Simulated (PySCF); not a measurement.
## Magnetisability: `C(=C)[C@H](F)C#[N+][AlH2-][CH3]`, C$_{5}$H$_{9}$AlFN

Molfile (atoms numbered from 1):
```
C5H9AlFN
     RDKit          3D

 17 16  0  0  0  0  0  0  0  0999 V2000
   -2.2467   -0.9313    0.0071 C   0  0  0  0  0  0  0  0  0  0  0  0
   -2.6474    0.3203   -0.1028 C   0  0  0  0  0  0  0  0  0  0  0  0
   -1.9049    1.4957    0.5005 C   0  0  2  0  0  0  0  0  0  0  0  0
   -2.2708    2.6705   -0.1113 F   0  0  0  0  0  0  0  0  0  0  0  0
   -0.4866    1.2525    0.3530 C   0  0  0  0  0  0  0  0  0  0  0  0
    0.6070    0.9398    0.2149 N   0  0  0  0  0  0  0  0  0  0  0  0
    1.6064   -0.8262    0.1075 Al  0  0  0  0  0  4  0  0  0  0  0  0
    3.5517   -0.4496   -0.0792 C   0  0  0  0  0  0  0  0  0  0  0  0
   -2.8160   -1.7313   -0.4328 H   0  0  0  0  0  0  0  0  0  0  0  0
   -1.3409   -1.2103    0.5264 H   0  0  0  0  0  0  0  0  0  0  0  0
   -3.5411    0.6087   -0.6376 H   0  0  0  0  0  0  0  0  0  0  0  0
   -2.1429    1.6145    1.5716 H   0  0  0  0  0  0  0  0  0  0  0  0
    0.7420   -1.3361   -1.1011 H   0  0  0  0  0  0  0  0  0  0  0  0
    0.9729   -1.2625    1.4883 H   0  0  0  0  0  0  0  0  0  0  0  0
    4.0068   -1.0594   -0.8706 H   0  0  0  0  0  0  0  0  0  0  0  0
    4.1150   -0.6755    0.8354 H   0  0  0  0  0  0  0  0  0  0  0  0
    3.7885    0.5923   -0.3308 H   0  0  0  0  0  0  0  0  0  0  0  0
  1  2  2  0
  2  3  1  0
  3  4  1  0
  3  5  1  0
  5  6  3  0
  6  7  1  0
  7  8  1  0
  1  9  1  0
  1 10  1  0
  2 11  1  0
  3 12  1  1
  7 13  1  0
  7 14  1  0
  8 15  1  0
  8 16  1  0
  8 17  1  0
M  CHG  2   6   1   7  -1
M  END
```

Method: GIAO BHandHLYP/pcSseg-1 magnetisability, rotational g tensor and spin-rotation constants, non-relativistic, gas phase in PySCF. Geometry: GFN2-xTB.

Q: How diamagnetic is it, and how anisotropic?

A: Isotropic -1268 × 10⁻³⁰ J/T², or -76.4 × 10⁻⁶ cm³/mol; principal values -1351, -1301, -1153 × 10⁻³⁰ J/T², anisotropy 178 × 10⁻³⁰ J/T² (root of half the summed squared differences of the principal values). The susceptibility is in cgs units.

Q: Split it along the inertial axes a, b, c into diamagnetic and paramagnetic parts about the centre of mass, with the quadrupole moment.

A: 
| axis | χ (10⁻⁶ cm³/mol) | diamagnetic (10⁻⁶ cm³/mol) | paramagnetic (10⁻⁶ cm³/mol) | summed x² of all electrons (Å²) | quadrupole Θ (D Å) |
| --- | --- | --- | --- | --- | --- |
| a | -79.5 | -481.3 | 401.8 | 373.3 | -4.05 |
| b | -73.7 | -1679.9 | 1606.2 | 90.8 | +4.30 |
| c | -75.9 | -1968.6 | 1892.7 | 22.7 | -0.25 |

Anisotropies 2χaa − χbb − χcc = -9.4 and 2χbb − χaa − χcc = +8.0 × 10⁻⁶ cm³/mol. Θ is traceless in Buckingham's convention.

Q: And the rotational g tensor?

A: 
```csv
axis,rotational constant (GHz),g,nuclear part,electronic part
a,3.3070,-0.0347,0.5895,-0.6242
b,0.7546,-0.0117,0.5577,-0.5694
c,0.6342,-0.0084,0.5555,-0.5639
```
Asymmetric top; isotopes 27Al, 12C, 19F, 1H, 14N; no vibrational averaging.

Cost: the PySCF run behind this (17 atoms in its input) took 38 s (wall time) on one thread of Arm Neoverse V1, with a peak memory of 1 GiB. The host was shared, so the time is rough.
